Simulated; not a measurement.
A structure relaxed at r2SCAN-D4/def2-SVP, charge -1, doublet:

```csv
atom,x (Å),y (Å),z (Å)
C1,0.5408,3.7811,0.5710
C2,0.1808,1.2601,0.1918
C3,0.0007,-0.0001,0.0011
C4,1.8297,12.6214,1.9324
C5,-0.5397,-3.7810,-0.5708
C6,1.0830,7.5715,1.1442
C7,0.3611,2.5237,0.3812
C8,-1.6380,-11.3377,-1.7308
C9,0.9009,6.3019,0.9517
C10,-0.3599,-2.5237,-0.3802
C11,-1.2687,-8.8202,-1.3394
C12,-1.4543,-10.0931,-1.5356
C13,-0.7216,-5.0473,-0.7628
C14,-0.9026,-6.3012,-0.9532
C15,0.7208,5.0481,0.7608
C16,1.2654,8.8208,1.3378
C17,-1.8275,-12.6223,-1.9319
C18,1.6377,11.3374,1.7302
C19,1.4514,10.0935,1.5345
C20,-1.0857,-7.5706,-1.1468
C21,-2.0149,-13.8818,-2.1299
C22,-0.1792,-1.2605,-0.1891
C23,2.0199,13.8798,2.1338
```

Q: Give its formula and point group.

A: C23⁻ (the lowest doublet isomer of a short search). Point group D∞h (tolerance 0.1 Å).

Q: Summarise the bond lengths by kind (pairs closer than 1.2 times the sum of covalent radii, bridged metal pairs left out).

A: 22 × C–C 1.27 to 1.31 Å.

The charge -1 doublet is spin-contaminated (final ⟨S²⟩ up to 0.91, 0.75 for a pure state). The structure comes from a short search, and lower isomers may exist.

The r2SCAN-D4/def2-SVP relaxation behind this (23 atoms in its input) took 2.1 min of wall time on one NVIDIA H100 GPU, with 2 threads of AMD EPYC 7R13. The host and GPU were shared, so the time is rough. The program was a development build.
